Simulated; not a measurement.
Results of a calculation; reference values are marked as such.
Species: Rg. Configuration: [Rn] 5f14 6d10 7s1 (a chosen configuration; the ground configuration is not known). Code: a radial shooting solver on a logarithmic mesh with Libxc functionals. Model: scalar-relativistic Kohn-Sham, r2SCAN, spin-polarised, spherical densities, finite nucleus; open shells are filled with parallel spins first (spin-orbit coupling, left out, can overturn this in heavy ions); meta-GGA in the generalised Kohn-Sham scheme; Fermi nuclear charge, rms radius 6.05 fm (estimated from 0.836 A^(1/3) + 0.57 fm).

Local quantities along the radius. ELF = 1/(1 + alpha^2) is the electron localisation function; alpha = (tau - tau_W)/tau_unif compares the Pauli kinetic energy density with that of the uniform gas (summed over spins); 4 pi r^2 rho is in e/bohr; s = |grad rho|/(2 (3 pi^2)^(1/3) rho^(4/3)) is the reduced gradient; -r V(r) is the screened charge that the Kohn-Sham potential of spin up presents (atomic units). tau is taken from the large components.

| r (bohr) | ELF | alpha | 4 pi r^2 rho | s | -r V(r) |
|---|---|---|---|---|---|
| 0.0009876 | 1.000 | 0.01784 | 63.70 | 0.9668 | 110.2 |
| 0.00115 | 1.000 | 0.02038 | 73.66 | 0.9120 | 110.0 |
| 0.001349 | 0.999 | 0.02374 | 85.19 | 0.8630 | 109.8 |
| 0.001571 | 0.999 | 0.02782 | 97.03 | 0.8243 | 109.7 |
| 0.001843 | 0.999 | 0.03340 | 110.2 | 0.7915 | 109.4 |
| 0.002146 | 0.998 | 0.04043 | 123.1 | 0.7677 | 109.1 |
| 0.002518 | 0.997 | 0.05046 | 136.5 | 0.7502 | 108.8 |
| 0.002932 | 0.996 | 0.06370 | 148.5 | 0.7408 | 108.5 |
| 0.00344 | 0.993 | 0.08357 | 159.6 | 0.7381 | 108.0 |
| 0.004005 | 0.988 | 0.1112 | 167.8 | 0.7425 | 107.5 |
| 0.0047 | 0.977 | 0.1548 | 173.3 | 0.7535 | 107.0 |
| 0.005471 | 0.954 | 0.2185 | 174.7 | 0.7686 | 106.4 |
| 0.006421 | 0.906 | 0.3230 | 172.3 | 0.7857 | 105.7 |
| 0.007475 | 0.815 | 0.4762 | 166.5 | 0.7959 | 104.8 |
| 0.008772 | 0.663 | 0.7135 | 158.3 | 0.7872 | 103.8 |
| 0.01021 | 0.498 | 1.004 | 150.8 | 0.7430 | 102.7 |
| 0.01198 | 0.373 | 1.297 | 146.2 | 0.6450 | 101.5 |
| 0.01395 | 0.333 | 1.414 | 148.2 | 0.5137 | 100.2 |
| 0.01637 | 0.378 | 1.282 | 159.0 | 0.3807 | 98.66 |
| 0.01906 | 0.491 | 1.018 | 177.2 | 0.3035 | 97.03 |
| 0.02237 | 0.631 | 0.7646 | 201.0 | 0.2864 | 95.14 |
| 0.02604 | 0.724 | 0.6171 | 221.2 | 0.3162 | 93.10 |
| 0.03056 | 0.755 | 0.5694 | 232.0 | 0.3746 | 90.70 |
| 0.03557 | 0.713 | 0.6338 | 227.5 | 0.4369 | 88.19 |
| 0.04174 | 0.581 | 0.8485 | 209.8 | 0.4797 | 85.25 |
| 0.0486 | 0.420 | 1.174 | 190.9 | 0.4522 | 82.19 |
| 0.05703 | 0.347 | 1.372 | 183.2 | 0.3302 | 78.68 |
| 0.06639 | 0.422 | 1.170 | 194.7 | 0.2155 | 75.30 |
| 0.07791 | 0.589 | 0.8362 | 218.1 | 0.1986 | 71.48 |
| 0.0907 | 0.688 | 0.6728 | 231.1 | 0.2646 | 67.56 |
| 0.1064 | 0.664 | 0.7116 | 218.3 | 0.3641 | 63.15 |
| 0.1239 | 0.505 | 0.9902 | 186.5 | 0.4213 | 58.70 |
| 0.1454 | 0.344 | 1.382 | 159.2 | 0.3393 | 53.85 |
| 0.1693 | 0.394 | 1.241 | 159.2 | 0.1880 | 49.44 |
| 0.1986 | 0.596 | 0.8230 | 175.8 | 0.1731 | 44.79 |
| 0.2313 | 0.702 | 0.6517 | 176.6 | 0.2767 | 40.33 |
| 0.2714 | 0.651 | 0.7321 | 145.3 | 0.4279 | 35.63 |
| 0.3159 | 0.440 | 1.127 | 102.9 | 0.5231 | 31.29 |
| 0.3708 | 0.286 | 1.578 | 75.24 | 0.3906 | 27.03 |
| 0.4316 | 0.425 | 1.163 | 71.78 | 0.2058 | 23.39 |
| 0.5065 | 0.627 | 0.7712 | 74.41 | 0.2336 | 19.73 |
| 0.5897 | 0.642 | 0.7459 | 67.91 | 0.3441 | 16.38 |
| 0.692 | 0.545 | 0.9130 | 52.70 | 0.4458 | 13.15 |
| 0.8056 | 0.450 | 1.105 | 38.63 | 0.4835 | 10.55 |
| 0.9453 | 0.442 | 1.123 | 28.48 | 0.4699 | 8.280 |
| 1.101 | 0.507 | 0.9864 | 22.11 | 0.4720 | 6.490 |
| 1.291 | 0.557 | 0.8916 | 16.77 | 0.5202 | 4.937 |
| 1.503 | 0.548 | 0.9080 | 12.33 | 0.5942 | 3.758 |
| 1.764 | 0.501 | 0.9984 | 8.465 | 0.6885 | 2.814 |
| 2.054 | 0.447 | 1.113 | 5.644 | 0.8017 | 2.160 |
| 2.41 | 0.386 | 1.261 | 3.474 | 0.9741 | 1.659 |
| 2.806 | 0.313 | 1.480 | 2.029 | 1.230 | 1.274 |
| 3.293 | 0.215 | 1.912 | 1.031 | 1.660 | 0.8402 |
| 3.834 | 0.119 | 2.718 | 0.4763 | 2.321 | 0.6870 |
| 4.499 | 0.047 | 4.507 | 0.1795 | 3.499 | 0.3787 |
| 5.237 | 0.014 | 8.425 | 0.05948 | 5.480 | 0.3012 |
| 6.146 | 0.003 | 19.23 | 0.01505 | 9.408 | 0.2119 |
| 7.155 | 0.000 | 50.01 | 0.003256 | 16.90 | 0.1308 |
| 8.396 | 0.000 | 166.0 | 0.0004990 | 34.10 | 0.06562 |

On this mesh the ELF has minima near r = 0.014, 0.057, 0.15, 0.37, 0.95 bohr, which separate the shells, and maxima near 0.031 (0.76), 0.091 (0.69), 0.23 (0.70), 0.59 (0.64), 1.3 (0.56).

Timing: the run behind this took 0.42 s of wall time on one thread of Arm Neoverse N1. The host was shared, so the time is rough.
